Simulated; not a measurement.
A set of 12 reactions (ligand exchange), with CCSD(T)/CBS values in kJ/mol:

| reaction | ΔE |
| --- | --- |
| `CN[BH][AlH2]` + H–F → `CNBF` + `[AlH3]` | -156.5 |
| `BC(C)(C)Cl` + `CB(N)N` → `BNB(C)N` + `CC(C)Cl` | -117.2 |
| `BCB(O)F` + `[SiH3]S` → `BS[SiH3]` + `CB(O)F` | -86.1 |
| `BCl` + `O[SiH]([SiH3])Cl` → `BO[SiH]([SiH3])Cl` + HCl | -37.8 |
| `[CH3][Al]([OH])[O][SiH3]` + `C=C[SiH2]N` → `C=C[SiH2]N[SiH3]` + `[CH3][Al]([OH])[OH]` | 53.3 |
| `[CH3][Al]([OH])[AlH2]` + `C=C(N)[SiH3]` → `C=C([SiH3])[NH][AlH2]` + `[CH3][AlH][OH]` | -103.9 |
| `[F][AlH][SbH2]` + `NC=O` → `O=C[NH][SbH2]` + `[F][AlH2]` | 65.9 |
| `[OH][Ga]([F])[O][SiH3]` + `[OH][Ga]([OH])[Cl]` → `[OH][Ga]([Cl])[O][SiH3]` + `[OH][Ga]([OH])[F]` | -0.2 |
| `[F][Ga]([SiH3])[Cl]` + `C=CNC` → `C=CN(C)[SiH3]` + `[F][GaH][Cl]` | -25.6 |
| `[SnH3][I]` + NH₃ → `[NH2][SnH3]` + HI | 128.1 |
| `BC(B)[SiH3]` + `CB[SiH2]S` → `BS[SiH2]BC` + `BC[SiH3]` | -58.3 |
| `BC(B)[SiH3]` + `C[AsH][SiH3]` → `B[As](C)[SiH3]` + `BC[SiH3]` | -9.0 |

Program: an electronic-structure code. Geometries: PBE0-D4/def2-TZVP. ΔE: electronic, gas phase. CCSD(T)/CBS is the MP2 limit (def2-TZVPP, def2-QZVPP) plus CCSD(T) − MP2 in def2-TZVPP, frozen cores. This one scheme is used for every species. Functionals use def2-TZVPP. B3LYP here is the variant with VWN-RPA as its local correlation; programs differ in this. Elements past krypton have def2 core potentials. For As, Ga, I, Sb, Sn outer-core shells are correlated without core-valence functions, which leaves a few kJ/mol of doubt a bond. Scalar relativity is left out up to krypton. One conformer a species, not always the lowest. Close contacts that the SMILES don't draw, and that count in the energies: Cl···B 2.09 Å in `BC(C)(C)Cl`; H···B 1.36 Å in `B[As](C)[SiH3]`.

Q: Give the mean, mean absolute and largest difference (level minus CCSD(T)/CBS, kJ/mol) for: PBE0-D4, B3LYP-D4, ωB97M-V, PBE, r2SCAN, PBE0, B3LYP, HF/def2-TZVPP, MP2/def2-TZVPP, CCSD/def2-TZVPP, CCSD(T)/def2-TZVPP, HF/def2-QZVPP, SCS-MP2/def2-QZVPP, CCSD/CBS(def2). (Estimate.)

A: Computed: 
| level | mean | mean absolute | largest |
| --- | --- | --- | --- |
| PBE0-D4 | 3.5 | 5.7 | 14.2 |
| B3LYP-D4 | -1.3 | 4.2 | -12.1 |
| ωB97M-V | -1.2 | 3.5 | -13.2 |
| PBE | 4.2 | 9.3 | 24.6 |
| r2SCAN | 0.7 | 4.9 | -11.3 |
| PBE0 | 4.5 | 6.5 | 18.2 |
| B3LYP | 0.6 | 6.2 | -17.1 |
| HF/def2-TZVPP | 1.1 | 14.5 | 55.3 |
| MP2/def2-TZVPP | -3.8 | 4.5 | -12.4 |
| CCSD/def2-TZVPP | -1.0 | 4.0 | -11.5 |
| CCSD(T)/def2-TZVPP | -1.8 | 2.4 | -13.2 |
| HF/def2-QZVPP | 0.9 | 14.8 | 56.6 |
| SCS-MP2/def2-QZVPP | -3.0 | 4.4 | -10.2 |
| CCSD/CBS(def2) | 0.8 | 2.5 | 7.9 |

The largest T1 diagnostic in the set is 0.017, for `O=C[NH][SbH2]` (customary mark 0.02).

CCSD(T)/CBS is a level of theory with its own doubt, and the functionals carry their triple-zeta basis error, so these figures describe this set and don't rank the functionals.

Wall-clock times of runs on species here (2 to 14 atoms): PBE0-D4/def2-TZVPP single point (46 runs), 0.15 to 6.5 s each on 2 to 4 threads; CCSD(T)/def2-QZVPP single point (8 runs), 0.75 to 10 s each on 2 to 4 threads, plus one NVIDIA H100 GPU for one of the runs; B97M-V/def2-TZVPP single point (40 runs), 0.45 to 28 s each on 2 to 4 threads; MP2/def2-QZVPP single point (37 runs), 4.3 to 51 s each on 2 to 4 threads, plus one NVIDIA H100 GPU for one of the runs; PBE0-D4/def2-TZVP relaxation (46 runs), 0.65 s to 3.6 min each on 2 to 4 threads, plus one NVIDIA H100 GPU for one of the runs; PBE0-D4/def2-TZVP vibrational analysis (40 runs), 1.2 s to 5.3 min each on 2 to 4 threads. They ran on various AMD EPYC, Arm Neoverse and Intel Xeon processors (where recorded). Some hosts and some GPUs were shared, and the program was a development build.
